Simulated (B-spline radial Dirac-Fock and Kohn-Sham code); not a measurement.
6s photoionisation of Bk⁴⁺ near threshold

System: the Bk⁴⁺ ion, configuration [Rn] 5f7. The computed 6s threshold is 107.1 eV; without correlation, outer thresholds are uncertain by 1 to 2 eV. With an open shell the threshold is an average over the terms of the final ion.

Level of theory: Dirac-Hartree-Slater photoionisation with all multipoles and Dirac-Fock thresholds; an atomic code on a B-spline grid. Interchannel coupling and autoionising resonances are not included, so magnitudes near threshold are approximate.

```
kinetic energy (eV)  σ (Mb)      β
                1.5  0.0949  -0.84
                1.9  0.0943  -0.84
                2.3  0.0935  -0.84
                2.9  0.0926  -0.83
                3.7  0.0915  -0.83
                4.6  0.0902  -0.83
                5.7  0.0886  -0.83
                7.2  0.0866  -0.82
                9.0  0.0843  -0.81
               11.2  0.0815  -0.80
               14.0  0.0780  -0.78
               17.5  0.0736  -0.77
               21.9  0.0698  -0.74
               27.4  0.0653  -0.70
               34.2  0.0605  -0.63
               42.8  0.0553  -0.53
               53.5  0.0501  -0.41
               66.9  0.0449  -0.26
               83.7  0.0398  -0.08
              104.7  0.0348   0.10
              130.9  0.0301   0.27
              163.6  0.0257   0.44
              204.6  0.0218   0.60
              255.8  0.0183   0.77
              319.9  0.0151   0.92
              400.0  0.0121   1.04
```

The cross section shows no minimum in this range. It is largest at the lowest energy, 0.0949 Mb. β ranges from -0.84 (at 1.5 eV) to 1.04.
